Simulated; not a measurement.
Exchange energies: the exact (Fock) value of the Kohn-Sham orbitals and density-functional approximations, as 100 (|E| - |E exact|)/|E exact|, negative where the magnitude is too small. Species: Eu [Xe] 4f7 6s2; Xe [Xe]; Ac88+ 1s1; Cu [Ar] 3d10 4s1. All-electron calculation, non-relativistic Kohn-Sham, PBE, spin-polarised, spherical densities, point nucleus. Program: a radial shooting solver on a logarithmic mesh with Libxc functionals. Every spin shell is full or empty, so the densities are truly spherical. Functionals are evaluated on that one density, not self-consistently.

| functional | Eu | Xe | Ac88+ | Cu |
|---|---|---|---|---|
| exact (hartree) | -230.294 | -179.029 | -27.8062 | -65.5486 |
| LDA | -4.20 | -4.73 | -14.23 | -5.62 |
| B88 | +0.20 | 0.00 | -0.87 | +0.55 |
| PBE | -0.24 | -0.44 | -2.09 | +0.06 |
| revPBE | -0.13 | -0.31 | -0.63 | +0.29 |
| PW91 | +0.17 | -0.02 | -1.80 | +0.50 |
| AM05 | -3.94 | -4.42 | -11.02 | -5.07 |
| TPSS | -0.22 | -0.33 | 0.00 | +0.47 |
| TASK | -1.99 | -2.21 | 0.00 | -2.40 |

Timing: 4 timed runs behind this took 0.04 to 0.25 s of wall time each, on one thread (processor not recorded).
